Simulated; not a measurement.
`C[Si](O)(Cl)Cl` → `[OH]`• + `C[Si](Cl)Cl`• at 500 K and 1 bar (homolysis of the O–Si bond).

Program: an electronic-structure code. Geometries: PBE0-D4/def2-TZVP. ΔE: electronic, gas phase. CCSD(T)/CBS is the MP2 limit (def2-TZVPP, def2-QZVPP) plus CCSD(T) − MP2 in def2-TZVPP, frozen cores. This one scheme is used for every species. No spin–orbit coupling; open shells (•) take unrestricted orbitals. One conformer a species, not always the lowest.

| species | CCSD(T)/CBS energy (Eh) | H − E (kJ/mol) | S (J/(mol·K)) |
| --- | --- | --- | --- |
| `C[Si](O)(Cl)Cl` | -1324.45331 | 191.8 | 421.0 |
| `[OH]`• | -75.67771 | 37.0 | 199.0 |
| `C[Si](Cl)Cl`• | -1248.55800 | 142.3 | 383.7 |

H − E and S are ideal-gas, rigid-rotor, harmonic terms from PBE0-D4/def2-TZVP, for one conformer and one mirror image of each species, with the whole ground term of open shells counted as degenerate. 1 Eh = 2625.50 kJ/mol, R = 8.31446 J/(mol·K).

By hand: ΔE, ΔH, ΔS and ΔG.

ΔE = (-75.67771) + (-1248.55800) − (-1324.45331) = 0.21760 Eh = 571.3 kJ/mol. Δ(H − E) = 37.0 + 142.3 − 191.8 = -12.5, so ΔH = 558.8 kJ/mol. ΔS = 199.0 + 383.7 − 421.0 = 161.7 J/(mol·K). ΔG = 558.8 − 500 × (161.7)/1000 = 477.9 kJ/mol.

By hand: the equilibrium constant, and the temperature at which ΔG would vanish if ΔH and ΔS stayed fixed.

log₁₀ K = −ΔG/(RT ln 10) = -49.9. ΔG = 0 at ΔH/ΔS = 3456 K, far beyond where these terms or the molecules hold.

The number of gas molecules changes by +1, which sets the sign of ΔS. A doubt of 5 kJ/mol in ΔE shifts log₁₀ K by 0.5 here. Other conformers and mirror images would add mixing entropy, several J/(mol·K) or more a flexible species. These are equilibria of isolated gas molecules and say nothing of rates. Largest T1 diagnostic: 0.012 (customary marks: 0.02 for closed shells, 0.045 for open ones).

Wall times of runs on species here (2 to 9 atoms): PBE0-D4/def2-TZVPP single point (3 runs), 0.41 to 3.4 s each on 2 to 4 threads; PBE0-D4/def2-TZVP relaxation (3 runs), 1.4 to 28 s each on 2 to 4 threads; MP2/def2-QZVPP single point (2 runs), 9.5 to 21 s each on 4 threads; PBE0-D4/def2-TZVP vibrational analysis (3 runs), 2.7 s to 2.1 min each on 2 to 4 threads. They ran on various AMD EPYC, Arm Neoverse and Intel Xeon processors. The hosts were shared, and the program was a development build.
